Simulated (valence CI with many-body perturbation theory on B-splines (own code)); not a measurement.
**Bh⁵⁸⁺: E2, M1 decay**

Computed by relativistic CI+MBPT: three valence electrons over a frozen Dirac-Fock core [Kr] 4d10, radial functions for each j: 8 s, 8 p, 9 d, 9 f, 6 g, 3 h, 2 i, with the one-electron correlation potential Σ1 (screened to all orders), the two-electron term Σ2, the three-electron term Σ3, Breit, model QED; selected single and double excitations, second order for the rest, scaled by the run's own slope (own B-spline code, finite nucleus).

No measured spectrum was set against this ion. As an estimate, large intervals hold to a few tenths of a per cent, small ones and those within an open d or f shell to about a per cent. Core correlation moves these levels by up to 10000 cm⁻¹, and in measured spectra 5 to 20 % of such shifts remained as error; rates that hang on mixing are uncertain with them. Only levels of the ground parity were solved; by the run's estimate the other parity begins above the list, which can be wrong where configurations are misplaced. The start configuration was taken from a lighter ion of the sequence.

Lines 1 to 50 of 120 in falling wavelength, among levels below 1098100 cm⁻¹, chosen from the decays that carry over 1 % of a level's rate. Wavelengths and rates use the calculated energies. Electric multipoles are in the length gauge, E1 and E2 with the static RPA response of the core. S is in atomic units (e²a₀⁴ for E2 and M2, e²a₀⁶ for E3), for M1 in squared Bohr magnetons. Weak lines are less certain than strong ones. Lines between different terms over intervals too small for the method are left out, as are lines whose strength nearly cancels. The highest levels of a list are the least certain.

Levels are named by their leading jj configuration (3d3/2^4 stands for four electrons in 3d with j = 3/2), which in mixed levels can hold well under half, so a name can repeat and another be missing. Letters in brackets count levels of one name in rising energy.

```tsv
λ vac (nm)	Upper	Lower	Type	A (s⁻¹)	S (a.u.)
326.2	(4f5/2^2 4f7/2) J=9/2 [b]	(4f5/2^2 4f7/2) J=11/2 [b]	M1	1.81e+02	2.33e+00
290.5	(4f5/2^2 4f7/2) J=15/2	(4f5/2^2 4f7/2) J=13/2	M1	2.82e+02	4.10e+00
200.3	(4f5/2^3) J=5/2	(4f5/2^3) J=3/2	M1	4.06e+01	7.27e-02
184.2	(4f5/2^2 4f7/2) J=9/2 [b]	(4f5/2^2 4f7/2) J=7/2 [b]	M1	1.61e+03	3.73e+00
171.9	(4f5/2^2 4f7/2) J=3/2 [b]	(4f5/2^2 4f7/2) J=3/2 [a]	M1	1.50e+03	1.13e+00
154.7	(4f5/2^2 4f7/2) J=11/2 [b]	(4f5/2^2 4f7/2) J=13/2	M1	4.16e+02	6.86e-01
149.5	(4f5/2^2 4f7/2) J=13/2	(4f5/2^2 4f7/2) J=11/2 [a]	M1	3.57e+03	6.19e+00
107.2	(4f5/2^2 4f7/2) J=11/2 [b]	(4f5/2^2 4f7/2) J=9/2 [a]	M1	1.05e+03	5.73e-01
85.46	(4f5/2^2 4f7/2) J=7/2 [c]	(4f5/2^2 4f7/2) J=9/2 [b]	M1	2.55e+03	4.73e-01
80.66	(4f5/2^2 4f7/2) J=9/2 [b]	(4f5/2^2 4f7/2) J=9/2 [a]	M1	1.91e+03	3.72e-01
79.46	(4f5/2^3) J=5/2	(4f5/2^3) J=9/2	E2	3.36e+00	5.71e-03
76.03	(4f5/2^2 4f7/2) J=11/2 [b]	(4f5/2^2 4f7/2) J=11/2 [a]	M1	1.11e+03	2.16e-01
74.54	(4f5/2 4f7/2^2) J=9/2 [c]	(4f5/2 4f7/2^2) J=7/2 [a]	M1	2.81e+03	4.31e-01
66.23	(4f5/2^2 4f7/2) J=7/2 [c]	(4f5/2^2 4f7/2) J=5/2 [b]	M1	1.64e+04	1.41e+00
61.97	(4f5/2 4f7/2^2) J=5/2 [c]	(4f5/2 4f7/2^2) J=5/2 [b]	M1	9.99e+03	5.29e-01
61.86	(4f5/2 4f7/2^2) J=7/2 [c]	(4f5/2 4f7/2^2) J=7/2 [a]	M1	6.08e+03	4.27e-01
61.66	(4f5/2^2 4f7/2) J=9/2 [b]	(4f5/2^2 4f7/2) J=11/2 [a]	M1	3.95e+02	3.43e-02
58.38	(4f5/2^2 4f7/2) J=7/2 [c]	(4f5/2^2 4f7/2) J=7/2 [b]	M1	1.67e+03	9.88e-02
57.67	(4f5/2 4f7/2^2) J=7/2 [b]	(4f5/2^2 4f7/2) J=7/2 [c]	M1	5.73e+04	3.26e+00
57.32	(4f5/2 4f7/2^2) J=5/2 [c]	(4f5/2 4f7/2^2) J=3/2 [b]	M1	2.79e+04	1.17e+00
53.06	(4f7/2^3) J=15/2	(4f5/2 4f7/2^2) J=17/2	M1	9.30e+03	8.24e-01
49.73	(4f5/2 4f7/2^2) J=9/2 [c]	(4f5/2^2 4f7/2) J=7/2 [c]	M1	1.47e+04	6.72e-01
48.79	(4f5/2^2 4f7/2) J=5/2 [a]	(4f5/2^3) J=5/2	M1	2.58e+04	6.66e-01
48.21	(4f5/2^2 4f7/2) J=7/2 [c]	(4f5/2^2 4f7/2) J=7/2 [a]	M1	1.52e+03	5.06e-02
48.10	(4f5/2^2 4f7/2) J=3/2 [a]	(4f5/2^3) J=5/2	M1	1.64e+04	2.70e-01
47.99	(4f5/2^2 4f7/2) J=7/2 [a]	(4f5/2^3) J=5/2	M1	8.10e+03	2.66e-01
47.42	(4f5/2^2 4f7/2) J=7/2 [c]	(4f5/2^2 4f7/2) J=5/2 [a]	M1	1.25e+04	3.95e-01
47.16	(4f5/2 4f7/2^2) J=11/2 [a]	(4f5/2^2 4f7/2) J=11/2 [b]	M1	2.02e+04	9.41e-01
45.67	(4f5/2 4f7/2^2) J=9/2 [b]	(4f5/2^2 4f7/2) J=9/2 [b]	M1	9.46e+04	3.34e+00
44.48	(4f5/2 4f7/2^2) J=13/2 [a]	(4f5/2^2 4f7/2) J=13/2	M1	7.13e+04	3.26e+00
43.96	(4f5/2 4f7/2^2) J=3/2 [a]	(4f5/2^2 4f7/2) J=3/2 [b]	M1	1.16e+04	1.46e-01
43.75	(4f5/2 4f7/2^2) J=7/2 [c]	(4f5/2^2 4f7/2) J=7/2 [c]	M1	6.67e+04	1.66e+00
43.72	(4f5/2 4f7/2^2) J=3/2 [a]	(4f5/2^2 4f7/2) J=5/2 [b]	M1	3.54e+04	4.38e-01
41.98	(4f5/2 4f7/2^2) J=7/2 [a]	(4f5/2^2 4f7/2) J=7/2 [b]	M1	4.64e+04	1.02e+00
41.95	(4f5/2 4f7/2^2) J=11/2 [b]	(4f5/2^2 4f7/2) J=9/2 [b]	M1	7.06e+04	2.32e+00
41.54	(4f5/2 4f7/2^2) J=15/2	(4f5/2^2 4f7/2) J=15/2	M1	1.70e+05	7.23e+00
40.89	(4f5/2^2 4f7/2) J=7/2 [b]	(4f5/2^3) J=5/2	M1	3.41e+05	6.91e+00
39.90	(4f5/2 4f7/2^2) J=5/2 [a]	(4f5/2^2 4f7/2) J=3/2 [b]	M1	3.84e+04	5.43e-01
39.23	(4f5/2^2 4f7/2) J=5/2 [a]	(4f5/2^3) J=3/2	M1	2.59e+05	3.48e+00
38.96	(4f7/2^3) J=9/2	(4f5/2 4f7/2^2) J=9/2 [b]	M1	4.31e+04	9.46e-01
38.79	(4f5/2^2 4f7/2) J=3/2 [a]	(4f5/2^3) J=3/2	M1	2.51e+05	2.18e+00
38.44	(4f7/2^3) J=15/2	(4f5/2 4f7/2^2) J=15/2	M1	2.16e+05	7.27e+00
38.42	(4f5/2 4f7/2^2) J=9/2 [a]	(4f5/2^2 4f7/2) J=7/2 [a]	M1	1.48e+05	3.12e+00
38.10	(4f5/2^2 4f7/2) J=11/2 [a]	(4f5/2^3) J=9/2	M1	5.12e+05	1.26e+01
37.94	(4f7/2^3) J=11/2	(4f5/2 4f7/2^2) J=11/2 [b]	M1	1.68e+05	4.07e+00
37.76	(4f5/2^2 4f7/2) J=5/2 [b]	(4f5/2^3) J=5/2	M1	1.97e+05	2.36e+00
37.58	(4f5/2^2 4f7/2) J=3/2 [b]	(4f5/2^3) J=5/2	M1	1.12e+05	8.79e-01
37.17	(4f5/2 4f7/2^2) J=11/2 [b]	(4f5/2^2 4f7/2) J=11/2 [b]	M1	2.09e+05	4.77e+00
37.05	(4f5/2 4f7/2^2) J=1/2	(4f5/2^2 4f7/2) J=3/2 [b]	M1	3.17e+05	1.19e+00
36.92	(4f5/2 4f7/2^2) J=1/2	(4f5/2^2 4f7/2) J=1/2	M1	4.01e+04	1.49e-01
```

Timing: the run behind this took 85 s of wall time on one thread of Intel Xeon at 2.3 GHz. The host was shared with other jobs.
